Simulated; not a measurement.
Reaction (ligand exchange at a B–N bond): `NB(F)Cl` + CH₃OH → `COB(F)Cl` + NH₃

Computed with an electronic-structure code on PBE0-D4/def2-TZVP structures; ΔE is electronic, products minus reactants. CBS: MP2 limit from def2 TZ/QZ plus the TZ coupled-cluster correction, frozen cores. This one scheme is used for every species. Functionals use def2-TZVPP. B3LYP here is the variant with VWN-RPA as its local correlation; programs differ in this. One conformer a species, not always the lowest.

Task: Is it downhill or uphill in electronic energy at CCSD(T)/CBS, and by how much? (Estimate.)

Result: Computed: Downhill: ΔE = -0.21 eV.

Task: What do these levels give: BLYP-D4, PBE0-D4, r2SCAN, B3LYP, CCSD/def2-SVP, CCSD(T)/def2-TZVPP? (Best estimate.)

Result: Computed: BLYP-D4 -0.21, PBE0-D4 -0.16, r2SCAN -0.19, B3LYP -0.17, CCSD/def2-SVP -0.22, CCSD(T)/def2-TZVPP -0.21 eV.

Task: What do rigid-rotor, harmonic-oscillator terms from PBE0-D4/def2-TZVP frequencies (298.15 K, 1 bar) make of the CCSD(T)/CBS value? (Best estimate.)

Result: The calculation gave: ΔZPE = -0.03 eV, ΔH = -0.21 eV, ΔS = 1 J/(mol·K), ΔG = -0.21 eV. Modes under 50 cm⁻¹ make the entropy rough.

Largest T1 diagnostic among the species: 0.012.

In def2-TZVPP, CCSD(T) changes the Hartree–Fock value by −0.04 eV (the triples alone add −0.01 eV) and MP2 changes it by −0.04 eV. Leaving LDA and LC-ωPBE aside and taking each functional with its dispersion term where it has one, the values, not all of them listed here, spread over 0.08 eV, from B97M-V to HSE06-D4.

Wall times of runs on species here (4 to 8 atoms): LC-wPBE/def2-TZVPP single point, 0.75 s; PBE0-D4/def2-TZVPP single point (4 runs), 0.46 to 2.6 s each; B97M-V/def2-TZVPP single point (4 runs), 1.2 to 6.5 s each; PBE0-D4/def2-TZVP vibrational analysis (4 runs), 7.5 s to 1.9 min each. They ran on 2 threads of AMD EPYC 7R13 (where recorded). Some hosts were shared, so the times are rough. The program was a development build.
